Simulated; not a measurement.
Reactions of `C=N[SiH2][AlH][SiH3]`.

Calculated with an electronic-structure code (gas phase, PBE0-D4/def2-TZVP geometries, no zero-point term in ΔE). CBS: MP2 limit from def2 TZ/QZ plus the TZ coupled-cluster correction, frozen cores. This one scheme is used for every species. DFT in def2-TZVPP. Elements past krypton have def2 core potentials. For Sn outer-core shells are correlated without core-valence functions, which leaves a few kJ/mol of doubt a bond. Each species was taken in one conformer, which may not be the lowest. Close contacts that the SMILES don't draw, and that count in the energies: H···Al 2.01 Å in `[AlH2][S][AlH][SiH3]`.

```tsv
reaction	CCSD(T)/CBS(def2) (kJ/mol)
`C=N[SiH2][AlH][SiH3]` → `C=[N][Al]([SiH3])[SiH3]`	?
`C=N[SiH2][AlH][SiH3]` + `C[NH][SnH3]` → `C=N[SiH2]NC` + `[SiH3][AlH][SnH3]`	-119
`C=N[SiH2][AlH][SiH3]` + `N[SiH3]` → `C=N[SiH2]N[SiH3]` + `[AlH2][SiH3]`	?
`C=N[SiH2][AlH][SiH3]` → `[SiH3][SiH2][N]1[CH2][AlH]1`	-26
`C=N[SiH2][AlH][SiH3]` + H₂S → `C=N[SiH2]S` + `[AlH2][SiH3]`	-58
`C=N[SiH2][AlH][SiH3]` + H₂O → `O[SiH2][AlH][SiH3]` + `C=N`	-39
`C=N[SiH2][AlH][SiH3]` → `[AlH2][SiH]1C[SiH2]N1`	-188
`C=N[SiH2][AlH][SiH3]` + `C[S][AlH2]` → `[AlH2][S][AlH][SiH3]` + `C=N[SiH2]C`	-199
`C=N[SiH2][AlH][SiH3]` → `C=[N][AlH][SiH3]` + `[SiH2]`	?
```

Problem. Fill in the missing values. (An estimate is asked.)

Solution. The calculation gave: `C=N[SiH2][AlH][SiH3]` → `C=[N][Al]([SiH3])[SiH3]`: -60.6 kJ/mol; `C=N[SiH2][AlH][SiH3]` + `N[SiH3]` → `C=N[SiH2]N[SiH3]` + `[AlH2][SiH3]`: -66.6 kJ/mol; `C=N[SiH2][AlH][SiH3]` → `C=[N][AlH][SiH3]` + `[SiH2]`: +187.4 kJ/mol.

Largest T1 diagnostic: 0.016, for `C=[N][Al]([SiH3])[SiH3]`.

Wall times of runs on species here (3 to 13 atoms): PBE0-D4/def2-TZVPP single point (20 runs), 0.2 to 8.5 s each; PBE0-D4/def2-TZVP vibrational analysis (15 runs), 0.8 s to 4.7 min each. They ran on 2 to 4 threads of various AMD EPYC, Arm Neoverse and Intel Xeon processors (where recorded). Some hosts were shared, so the times are rough. The program was a development build.
